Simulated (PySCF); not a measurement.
All of these have the formula C4H11NSi. Method: PySCF, TDDFT CAM-B3LYP/def2-SVPD, vertical, gas phase, core orbitals frozen in the response. Geometries: PBE0-D3(BJ)/def2-SVP; one conformer of each isolated species. Triplets are in the Tamm–Dancoff approximation.

A. `C[C@H]1CN[SiH2]C1`
B. `CN([SiH3])C1CC1`
C. `C=N[SiH2]CCC`
D. `[SiH3]N1CCCC1`

Lowest singlet levels (six at most, fewer where fewer were computed) with oscillator strengths:

1. 6.08 eV (f 0.016); 6.60 eV (f 0.016); 6.81 eV (f 0.018); 6.99 eV (f 0.033); 7.23 eV (f 0.021); 7.29 eV (f 0.024); T1 5.88 eV
2. 5.60 eV (f 0.009); 6.38 eV (f 0.021); 6.49 eV (f 0.015); 6.65 eV (f 0.015); 6.77 eV (f 0.037); 7.00 eV (f 0.004); T1 5.45 eV
3. 4.09 eV (f 0.000); 6.73 eV (f 0.007); 7.21 eV (f 0.158); 7.34 eV (f 0.028); 7.57 eV (f 0.056); 7.70 eV (f 0.137); T1 3.47 eV
4. 5.90 eV (f 0.004); 6.27 eV (f 0.009); 7.13 eV (f 0.001); 7.25 eV (f 0.006); 7.46 eV (f 0.005); 7.66 eV (f 0.035); T1 5.60 eV

Question: Match each spectrum to its molecule.

Answer: 1 = B, 2 = D, 3 = C, 4 = A.
- A: S1 at 5.90 eV, HOMO→LUMO+1 (87%), HOMO→LUMO (8%); Löwdin shares by element: HOMO nitrogen 55%, carbon 12% or more, silicon 10%, hydrogen 6% or more (atoms not listed hold the other 18%); LUMO carbon 28% or more, silicon 19% (atoms not listed hold the other 53%); HOMO -7.90 and LUMO 1.30 eV.
- B: S1 at 6.08 eV, HOMO→LUMO (63%), HOMO→LUMO+1 (28%); Löwdin shares by element: HOMO nitrogen 51%, carbon 16% or more, silicon 8% (atoms not listed hold the other 26%); LUMO silicon 32%, carbon 12% or more, hydrogen 11% or more (atoms not listed hold the other 44%); HOMO -7.81 and LUMO 1.31 eV.
- C: S1 at 4.09 eV, HOMO→LUMO (98%); Löwdin shares by element: HOMO nitrogen 58%, carbon 16% or more, silicon 9%, hydrogen 6% or more; LUMO carbon 41% or more, nitrogen 34%, hydrogen 15% or more; HOMO -8.44 and LUMO 0.35 eV.
- D: S1 at 5.60 eV, HOMO→LUMO (84%), HOMO→LUMO+2 (10%); Löwdin shares by element: HOMO nitrogen 52%, carbon 18% or more, silicon 7% (atoms not listed hold the other 23%); LUMO silicon 24%, carbon 24% or more (atoms not listed hold the other 53%); HOMO -7.49 and LUMO 1.20 eV.

Run times: 4 timed runs behind this (TDDFT CAM-B3LYP/def2-SVPD; inputs of 17 atoms) took 66 s to 3.4 min of wall time each, on one thread (processor not recorded).
